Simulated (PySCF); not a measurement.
Fill in the blanks.

Species: C₇H₁₂N₂O.
Bonds: C1–C2, C2–C3, C3–O4 (double), C3–N5, N5–C6, N5–C7, C7–C8, C8–C9, C9–N10 (triple). Hydrogens: H11, H12, H13 on C1; H14, H15 on C2; H16, H17, H18 on C6; H19, H20 on C7; H21, H22 on C8.

Conformer (atom-mapped SMILES and torsion angles): `[CH3:1][CH2:2][C:3](=[O:4])[N:5]([CH3:6])[CH2:7][CH2:8][C:9]#[N:10]`: C1–C2–C3–O4 -3°, C2–C3–N5–C6 5°, C3–N5–C7–C8 -80°, N5–C7–C8–C9 -66°.

| property | level | value |
| --- | --- | --- |
| point group of the GFN2-xTB geometry | GFN2-xTB | ? |
| rotational constants A, B, C of the GFN2-xTB geometry | GFN2-xTB | 2.433, 0.749, 0.693 GHz |
| dipole moment | PBE0/pcSseg-1 | 2.77 D |
| HOMO energy | PBE0/pcSseg-1 | -7.25 eV |
| LUMO energy | PBE0/pcSseg-1 | ? |
| 13C chemical shifts (computed TMS as zero) by class | GIAO PBE0/pcSseg-1 | ? |
| 1H chemical shifts (computed TMS as zero) by class | GIAO PBE0/pcSseg-1 | ? |
| isotropic shieldings of nuclei other than C and H, by class | GIAO PBE0/pcSseg-1 | ? |

Electronic properties: PySCF, gas phase, density fitting. GFN2-xTB frequencies show an imaginary mode (46i cm⁻¹), so this geometry is no minimum at that level. NMR classes are plain means over equivalent atoms (diastereotopic ones count apart unless rotation or inversion swaps them), as if these changed places fast; in this geometry the members of some classes differ.

Question: The 13C chemical shifts (computed TMS as zero) by class?

Answer: 175.2 (C3), 126.3 (C9), 47.8 (C7), 37.6 (C6), 29.8 (C2), 15.8 (C8), 11.1 (C1) ppm.

Question: Give the point group of the GFN2-xTB geometry.

Answer: C1.

Question: What is the LUMO energy?

Answer: 0.56 eV.

Question: What are the isotropic shieldings of nuclei other than C and H, by class?

Answer: -32 (N10), 138 (N5), -83 (O4) ppm.

Question: Give the 1H chemical shifts (computed TMS as zero) by class.

Answer: 3.57 (H19/H20), 3.42 (H16/H17/H18), 2.50 (H21/H22), 2.27 (H14/H15), 1.23 (H11/H12/H13) ppm.

The dipole matches unit charges of opposite sign 0.58 Å apart (1 e·Å = 4.8032 D). With B = h/(8π²I), that is 505.379 GHz u Å² over I, the principal moments of inertia are 207.7, 674.7 and 729.6 u Å² (most abundant isotopes). The rotational constants make it an asymmetric top with κ = (2B − A − C)/(A − C) = -0.94, nearer the prolate limit (−1). A dipole of 2.77 D is allowed in C1, and pure rotational transitions are dipole-allowed.

For the NMR shielding job (PBE0/pcSseg-1), on an x86-64 server with one thread, no GPU, shared host, this took 87 s of wall time.

One conformer stands for the species.
